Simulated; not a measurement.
Cu+, configuration [Ne] 3s2 3p5 3d10 4p1 (not the ground configuration). Calculated with a radial shooting solver on a logarithmic mesh with Libxc functionals: Dirac Kohn-Sham, PBE, spin-unpolarised, spherical densities, point nucleus; open shells are shared between the two j in proportion to 2j + 1.

Unscreened Slater integrals over Kohn-Sham orbitals (eV). Large and small components are both included.

| integral | value |
|---|---|
| F0(4p3/2,4p3/2) | 7.8502 |
| F2(4p3/2,4p3/2) | 4.0724 |
| F0(4p3/2,4p1/2) | 7.8968 |
| G2(4p3/2,4p1/2) | 4.0935 |
| F0(4p3/2,3d5/2) | 10.231 |
| F2(4p3/2,3d5/2) | 2.0002 |
| G1(4p3/2,3d5/2) | 0.87038 |
| G3(4p3/2,3d5/2) | 0.69702 |
| F0(4p3/2,3d3/2) | 10.236 |
| F2(4p3/2,3d3/2) | 1.9857 |
| G1(4p3/2,3d3/2) | 0.85497 |
| G3(4p3/2,3d3/2) | 0.68700 |
| F0(4p1/2,4p1/2) | 7.9444 |
| F0(4p1/2,3d5/2) | 10.348 |
| G3(4p1/2,3d5/2) | 0.72277 |
| F0(4p1/2,3d3/2) | 10.354 |
| G1(4p1/2,3d3/2) | 0.89276 |
| F0(3d5/2,3d5/2) | 27.556 |
| F2(3d5/2,3d5/2) | 12.526 |
| F4(3d5/2,3d5/2) | 7.7513 |
| F0(3d5/2,3d3/2) | 27.649 |
| F2(3d5/2,3d3/2) | 12.570 |
| G2(3d5/2,3d3/2) | 12.557 |
| G4(3d5/2,3d3/2) | 7.7714 |
| F0(3d3/2,3d3/2) | 27.742 |
| F2(3d3/2,3d3/2) | 12.615 |

Time and hardware: the calculation behind this took 0.1 s of wall time on one thread (processor not recorded).
